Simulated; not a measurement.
The technetium ion Tc+, configuration [Kr] 4d3 5s1 5p2 (not the ground configuration).

Calculated with a radial shooting solver on a logarithmic mesh with Libxc functionals: scalar-relativistic Kohn-Sham, exchange-only PBE, spin-polarised, spherical densities, point nucleus; open shells are filled with parallel spins first (spin-orbit coupling, left out, can overturn this in heavy ions).

Energy parts (eV):
total: -116537.136
kinetic: 120391.080
electron-nucleus: -280237.176
Hartree: 46726.287
exchange: -3417.327

Orbitals (lengths in bohr, moments of r in powers of bohr):
orbital,occ.,eigenvalue (eV),<r^2>,<r^4>
1s up,1,-20887.09,0.001586,6.519e-06
1s down,1,-20887.03,0.001586,6.519e-06
2s up,1,-2995.366,0.02638,0.001197
2s down,1,-2994.865,0.02638,0.001197
2p up,3,-2682.683,0.02076,0.0008578
2p down,3,-2682.284,0.02076,0.0008575
3s up,1,-535.8894,0.1977,0.06041
3s down,1,-535.5610,0.1976,0.06030
3p up,3,-433.3253,0.2018,0.06624
3p down,3,-432.9540,0.2016,0.06603
3d up,5,-267.4344,0.1911,0.07031
3d down,5,-266.9042,0.1908,0.06984
4s up,1,-91.0122,1.245,2.319
4s down,1,-88.0957,1.230,2.262
4p up,3,-62.6179,1.520,3.601
4p down,3,-59.4512,1.496,3.480
4d up,3,-22.2546,2.761,13.82
4d down,0,-18.5424,2.659,12.80
5s up,1,-15.6779,8.437,105.9
5p up,2,-9.9871,12.36,234.2
5d up,0,-3.6313,34.47,1877
6s up,0,-4.2309,46.28,3022

The highest occupied level is 5p up at -9.987 eV. The configuration is held as typed, so some empty levels lie below it. The density falls to 0.001 e/bohr^3 at r = 4.78 bohr. Spin moment in Bohr magnetons: 6. Summed over all electrons, <r^2> = 56.65 bohr^2, which gives a Langevin (diamagnetic) susceptibility term of -44.9 x 10^-6 cm^3/mol.

Timing: the run behind this needed 0.31 s on one thread (processor not recorded).
